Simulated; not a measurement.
The lawrencium ion Lr77+, 26 electrons, occupied as [Ar] 3d8.

Calculated with a radial shooting solver on a logarithmic mesh with Libxc functionals: scalar-relativistic Kohn-Sham, exchange-only LDA, spin-polarised, spherical densities, point nucleus; open shells are filled with parallel spins first (spin-orbit coupling, left out, can overturn this in heavy ions).

Energy parts (eV):
total: -848551.12
kinetic: 1100134.44
electron-nucleus: -2042658.94
Hartree: 102975.68
exchange: -9002.30

Orbitals (lengths in bohr, moments of r in powers of bohr; r(max) is where P^2 peaks; r(90%) holds 90 % of the orbital's charge):
| orbital | occ. | eigenvalue (eV) | <r^2> | r(max) | r(90%) |
|---|---|---|---|---|---|
| 1s up | 1 | -160164.9 | 0.0001856 | 0.006457 | 0.0214 |
| 1s down | 1 | -160164.5 | 0.0001856 | 0.006457 | 0.0214 |
| 2s up | 1 | -35978.89 | 0.002717 | 0.03998 | 0.0749 |
| 2s down | 1 | -35966.91 | 0.002716 | 0.03997 | 0.0749 |
| 2p up | 3 | -29624.58 | 0.002616 | 0.03558 | 0.0757 |
| 2p down | 3 | -29613.42 | 0.002614 | 0.03558 | 0.0757 |
| 3s up | 1 | -13282.15 | 0.01673 | 0.1129 | 0.177 |
| 3s down | 1 | -13266.10 | 0.01674 | 0.1129 | 0.177 |
| 3p up | 3 | -11522.14 | 0.01857 | 0.1181 | 0.189 |
| 3p down | 3 | -11507.06 | 0.01859 | 0.1181 | 0.189 |
| 3d up | 5 | -10375.72 | 0.01527 | 0.09625 | 0.176 |
| 3d down | 3 | -10357.50 | 0.01529 | 0.09630 | 0.176 |
| 4s up | 0 | -6725.455 | 0.06229 | 0.2345 | 0.333 |
| 4s down | 0 | -6719.160 | 0.06237 | 0.2346 | 0.333 |
| 4p up | 0 | -6049.902 | 0.07013 | 0.2496 | 0.354 |
| 4p down | 0 | -6044.199 | 0.07024 | 0.2498 | 0.355 |

The highest occupied level is 3d down at -10357.5 eV. For comparison, the ionisation energy in NIST's Atomic Spectra Database is 10310 eV (theoretical). In exact Kohn-Sham theory the highest level is minus the ionisation energy, but local and semilocal functionals leave it too shallow, through self-interaction and a potential that decays too fast; potentials with the right tail come closer. Summed over all electrons, <r^2> = 0.2887 bohr^2, which gives a Langevin (diamagnetic) susceptibility term of -0.229 x 10^-6 cm^3/mol.

Timing: the run behind this took 0.17 s (wall time) on one thread (processor not recorded).
